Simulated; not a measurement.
The nuclear charge of the thorium ion Th2+ is varied continuously with 88 electrons held in [Rn] 5f1 6d1. Calculated with a radial shooting solver on a logarithmic mesh with Libxc functionals: scalar-relativistic Kohn-Sham, PBE, spin-unpolarised, spherical densities, finite nucleus; Fermi nuclear charge, rms radius 5.7848 fm. By the Hellmann-Feynman theorem dE/dZ = E(electron-nucleus)/Z, the electronic potential at the nucleus (averaged over a nucleus of fixed radius). The scalar-relativistic energy here is not variational (the density holds large components alone), so the two differ by a part that grows with Z.

Z,E (hartree),E(electron-nucleus)/Z (hartree),HOMO,e(HOMO) (eV),<r> HOMO (bohr)
89.6,-26134.3017,-734.615,5f,-8.897,1.821
89.8,-26283.2713,-737.309,5f,-11.233,1.727
90,-26432.7963,-740.008,5f,-13.702,1.653
90.2,-26582.8777,-742.711,6d,-15.530,2.786
90.4,-26733.5167,-745.419,6d,-17.385,2.710
90.6,-26884.7145,-748.132,6d,-19.303,2.642
90.8,-27036.4722,-750.851,6d,-21.282,2.579
91,-27188.7912,-753.576,6d,-23.318,2.520

The central difference of E at Z = 90 is -749.016 hartree, to compare with the third column; the second derivative is -13.9 hartree.

Cost: 8 timed runs behind this took 0.13 to 0.15 s of wall time each (median 0.14 s), on one thread (processor not recorded).
